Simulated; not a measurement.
Harmonic frequencies (cm⁻¹) at PBE0-D4/def2-TZVP from the program: 19, 64, 90, 98, 112, 257, 333, 353, 472, 516, 582, 654, 725, 728, 818, 832, 947, 957, 973, 1042, 1252, 1393, 1908, 2235, 2240, 2256, 3913.

Each molecule was computed in one conformer, which needn't be the lowest.

Which molecule is it?
A. `CB[Te][AlH2]`
B. `[SH][Al]1[CH2][SiH2]1`
C. `O[B](O[SiH3])[AlH][F]`
D. `NC(N)N`

C.

Wall times of runs on species here: PBE0-D4/def2-TZVP vibrational analysis (4 runs), 1.9 to 2.7 min each. They ran on 2 to 4 threads of AMD EPYC 7B13 (where recorded). Some shared hosts; development build.
